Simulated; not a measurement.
```yaml
crystal:
  periodic: [false, false, false]
  atoms:
    - {symbol: Cs, position_ang: [-1.546257, -1.574751, -4.277117]}
    - {symbol: F, position_ang: [-1.327956, -1.271220, -1.464481]}
    - {symbol: Cs, position_ang: [-1.555784, -1.619819, 1.364669]}
    - {symbol: F, position_ang: [-1.249228, -1.205586, 4.089754]}
    - {symbol: F, position_ang: [-1.181726, 1.179013, -4.045607]}
    - {symbol: Cs, position_ang: [-1.608460, 1.607001, -1.329741]}
    - {symbol: F, position_ang: [-1.249739, 1.250205, 1.492150]}
    - {symbol: Cs, position_ang: [-1.554187, 1.556309, 4.306645]}
    - {symbol: F, position_ang: [1.230394, -1.231746, -4.133350]}
    - {symbol: Cs, position_ang: [1.533985, -1.533992, -1.400253]}
    - {symbol: F, position_ang: [1.320883, -1.319864, 1.432822]}
    - {symbol: Cs, position_ang: [1.518797, -1.516573, 4.257283]}
    - {symbol: Cs, position_ang: [1.571709, 1.545034, -4.278644]}
    - {symbol: F, position_ang: [1.269788, 1.327828, -1.465760]}
    - {symbol: Cs, position_ang: [1.620139, 1.556858, 1.363077]}
    - {symbol: F, position_ang: [1.207638, 1.251301, 4.088540]}
basis:
  gaussian: {orbitals: def2-TZVP, initial_orbitals: start.molden}
total_charge: 1
magnetization: {spin_polarized: true, initial_magnetization: 1}
hamiltonian: {xc: pbe0, dispersion: d4}
scf: {omitted_lower_state_checks: [starts]}
output: {orbitals: {seedname: orbitals}}
```

The file start.molden holds the orbitals of an earlier run on this structure, at another level or in another basis.

```sh
$ dft run in.yaml --threads 4 --pin off --events-out ev --progress --plain --max-ram 6963MiB
```

(1) Does this run fit into the memory that it is given?

Answers

(1) No. It has 480 basis functions, and the program plans for 10 GiB where 7 GiB are given.

The PBE0-D4/def2-TZVP single point behind this (16 atoms in its input) lasted 31 s of wall time on 4 threads of Intel Xeon at 2.5 GHz. The host was shared, and the program was a development build.
